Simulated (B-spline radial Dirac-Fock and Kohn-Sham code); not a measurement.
# X-ray form factors of dubnium in several charge states

Method: Dirac-Fock orbitals of the configuration average with a finite nucleus. Computed with an atomic code on a B-spline grid.

Configurations: Db³⁶⁺ [Xe] 4f14 5d1; Db⁶²⁺ [Kr] 4d7; Db⁶³⁺ [Kr] 4d6; Db⁶⁷⁺ [Kr] 4d2; Db⁷⁰⁺ [Ar] 3d10 4s2 4p5. The first column is f₀ of Db³⁶⁺, the others are differences from it.

| s (Å⁻¹) | Db³⁶⁺ | Δ Db⁶²⁺ | Δ Db⁶³⁺ | Δ Db⁶⁷⁺ | Δ Db⁷⁰⁺ |
| --- | --- | --- | --- | --- | --- |
| 0 | 69.000 | -26.000 | -27.000 | -31.000 | -34.000 |
| 0.05 | 68.890 | -25.916 | -26.915 | -30.909 | -33.905 |
| 0.1 | 68.562 | -25.668 | -26.661 | -30.637 | -33.620 |
| 0.15 | 68.021 | -25.259 | -26.245 | -30.190 | -33.152 |
| 0.2 | 67.278 | -24.699 | -25.674 | -29.578 | -32.510 |
| 0.25 | 66.345 | -24.000 | -24.961 | -28.812 | -31.707 |
| 0.3 | 65.238 | -23.175 | -24.120 | -27.907 | -30.756 |
| 0.35 | 63.976 | -22.243 | -23.168 | -26.880 | -29.677 |
| 0.4 | 62.577 | -21.219 | -22.122 | -25.750 | -28.488 |
| 0.45 | 61.063 | -20.125 | -21.003 | -24.537 | -27.208 |
| 0.5 | 59.455 | -18.977 | -19.829 | -23.261 | -25.860 |
| 0.6 | 56.045 | -16.600 | -17.393 | -20.597 | -23.034 |
| 0.7 | 52.507 | -14.226 | -14.954 | -17.906 | -20.163 |
| 0.8 | 48.978 | -11.969 | -12.627 | -15.309 | -17.372 |
| 0.9 | 45.565 | -9.910 | -10.496 | -12.897 | -14.756 |
| 1 | 42.339 | -8.095 | -8.608 | -10.724 | -12.377 |
| 1.1 | 39.344 | -6.543 | -6.984 | -8.818 | -10.263 |
| 1.2 | 36.593 | -5.245 | -5.617 | -7.176 | -8.419 |
| 1.4 | 31.803 | -3.308 | -3.554 | -4.611 | -5.477 |
| 1.6 | 27.848 | -2.025 | -2.168 | -2.807 | -3.352 |
